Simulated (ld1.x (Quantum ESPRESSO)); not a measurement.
PBEsol PAW dataset for ruthenium (Ru), scalar-relativistic all-electron reference.

- Element: Ru (Z = 44)
- Generator: ld1.x (Quantum ESPRESSO) 7.5
- Type: PAW
- Functional: PBEsol
- Relativity: scalar-relativistic
- Frozen core: [Kr]
- Valence charge: 8
- Reference configuration: 4d7 5s1 5p0
- Partial waves: 5s (bound): rcut 1.75, rcutus 1.95 bohr; 5s channel at 0.3 Ry: rcut 1.75, rcutus 1.95 bohr; 5p (bound, empty): rcut 3.65, rcutus 3.95 bohr; 5p channel at 2.1 Ry: rcut 3.65, rcutus 3.95 bohr; 4d (bound): rcut 1.40, rcutus 1.90 bohr; 4d channel at 1.9 Ry: rcut 1.40, rcutus 1.90 bohr
- Local potential: all-electron potential smoothed inside 2.15 bohr (lloc = -1)
- Core correction: a·sin(br)/r model core, default radius (ld1.x builds one for every PAW set, though the input has nlcc=.false.)
- Augmentation charge: BESSEL, radius 1.25 bohr

All-electron outer shells of the reference configuration (PBEsol, scalar-relativistic, ld1.x):

| shell | level (eV) | outermost node (bohr) | outermost maximum (bohr) |
| --- | --- | --- | --- |
| 4s | -76.31 | 0.48 | 0.92 |
| 4p | -46.38 | 0.49 | 0.98 |
| 4d | -5.22 | 0.48 | 1.21 |
| 5s | -4.27 | 1.24 | 2.73 |
| 5p | -0.87 | 1.41 | 3.87 |

Task: Is a potential produced?

Result: No. ld1.x (Quantum ESPRESSO) 7.5 stopped with "run_pseudo: Errors in PS-KS equation": the pseudo-atom solver did not find the valence states with the expected number of nodes, which is the usual sign of a ghost state. Before that it printed "Warning: n=1, l=0 expected 0 nodes, found 1".

Timing: the calculation behind this lasted 0.58 s of wall time on one thread (processor not recorded).
